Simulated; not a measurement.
Results of a calculation; reference values are marked as such.
Species: the flerovium ion Fl0.25+. Configuration: [Kr] 4d10 4f14 5s1.75 5p6 5d10 5f14 6s2 6p6 6d10 7s2 7p2 (fractional occupations, a model configuration). Level of theory: Dirac Kohn-Sham, PBEsol, spin-unpolarised, spherical densities, finite nucleus; open shells are shared between the two j in proportion to 2j + 1; Fermi nuclear charge, rms radius 6.1 fm (estimated from 0.836 A^(1/3) + 0.57 fm) (a radial shooting solver on a logarithmic mesh with Libxc functionals).

Spin-orbit splittings of the eigenvalues, e(l+1/2) - e(l-1/2), with zeta = 2 splitting/(2l+1) and mean radii in bohr:

shell,occ.,splitting (eV),zeta (eV),<r> j=l-1/2,<r> j=l+1/2
2p,6,12010,8005,0.02992,0.04369
3p,6,2912,1941,0.09525,0.1198
3d,10,485.8,194.3,0.1020,0.1086
4p,6,834.5,556.3,0.2170,0.2616
4d,10,132.1,52.82,0.2527,0.2643
4f,14,39.09,11.17,0.2434,0.2488
5p,6,242.8,161.9,0.4432,0.5296
5d,10,34.01,13.60,0.5574,0.5826
5f,14,7.457,2.130,0.6637,0.6793
6p,6,53.20,35.47,0.9366,1.161
6d,10,4.459,1.783,1.470,1.579
7p,2,4.584,3.056,2.619,3.699

Run time: the run behind this took 0.2 s on one thread (processor not recorded).
